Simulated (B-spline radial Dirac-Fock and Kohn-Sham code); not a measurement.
## Binding energies of Hs⁺ at several levels of theory

System: the Hs⁺ ion in the configuration 1s2 2s2 2p6 3s2 3p6 3d10 4s2 4p6 4d10 4f14 5s2 5p6 5d10 5f14 6s2 6p6 6d5 7s2 (predicted ground configuration).

The density-functional columns are spherical, spin-unpolarised Dirac-Kohn-Sham results without Breit or QED terms: −ε is minus the orbital energy of the initial state and ΔSCF the difference of two total energies. The reference in the last column comes from relaxed Dirac-Fock hole states (ΔSCF) with Breit and QED corrections and a finite nucleus. All numbers are from an atomic code on a B-spline grid, in eV; a selection of levels is shown. The Kohn-Sham columns are given as differences from the reference. For the 1s level of heavy atoms much of the gap between ΔSCF and the reference is the Breit and QED part, -1318.5 eV here; for other levels the error of the functional can be larger.

```
level  PBE −ε − DF  PBE ΔSCF − DF  LDA −ε − DF  LDA ΔSCF − DF  Dirac-Fock
    K       +435.3        +1472.3       +312.8        +1344.8    173047.6
   L1       -149.6          +52.9       -172.4          +30.6     34781.7
   L2        -40.7         +235.5        -53.5         +222.8     33724.0
   L3       -155.1          +29.4       -158.4          +26.4     25006.5
   M1       -129.8          -70.1       -136.0          -76.1      9312.8
   M2        -97.0          -30.7       -100.1          -33.7      8821.3
   M3       -109.7          -58.1       -110.4          -58.6      6716.8
   M4        -83.5          -19.9        -83.4          -19.7      5970.7
   M5        -89.1          -29.9        -88.9          -29.6      5598.1
   N1        -81.3          -56.3        -83.9          -58.9      2649.8
   N2        -68.3          -42.8        -69.5          -44.0      2415.3
   N3        -67.4          -46.0        -68.2          -46.7      1820.4
   N4        -51.5          -29.4        -51.5          -29.4      1458.4
   N5        -51.2          -30.0        -51.2          -30.0      1358.5
   N6        -29.2           -6.1        -28.8           -5.6       881.3
   N7        -29.9           -7.2        -29.5           -6.7       853.2
   O1        -36.3          -23.9        -36.1          -23.7       679.5
   O2        -29.9          -17.7        -29.4          -17.1       576.5
   O3        -32.4          -21.6        -32.7          -21.9       414.4
   O4        -22.2          -11.8        -22.2          -11.9       263.2
   O5        -22.1          -12.1        -22.2          -12.2       239.4
   O6         -7.3           +1.5         -7.2           +1.7       62.11
   O7         -7.4           +1.3         -7.3           +1.4       57.71
   P1        -13.0           -5.6        -12.7           -5.2       126.7
   P2         -8.7           -1.7         -8.3           -1.2       89.91
   P3         -7.7           -1.4         -7.4           -1.1       58.27
 P4,5         -3.7           +1.3         -3.4           +1.6       17.82
   Q1         -1.9           +2.1         -1.6           +2.4       17.54
```

For the outermost level NIST gives 18.2 ± 0.5 eV (semi-empirical); the differences from it are PBE −ε -2.51, PBE ΔSCF +1.49, LDA −ε -2.25, LDA ΔSCF +1.79, Dirac-Fock -0.66 eV.

Values without a named source are computed, but for edge energies of neutral atoms, which are taken from tables.
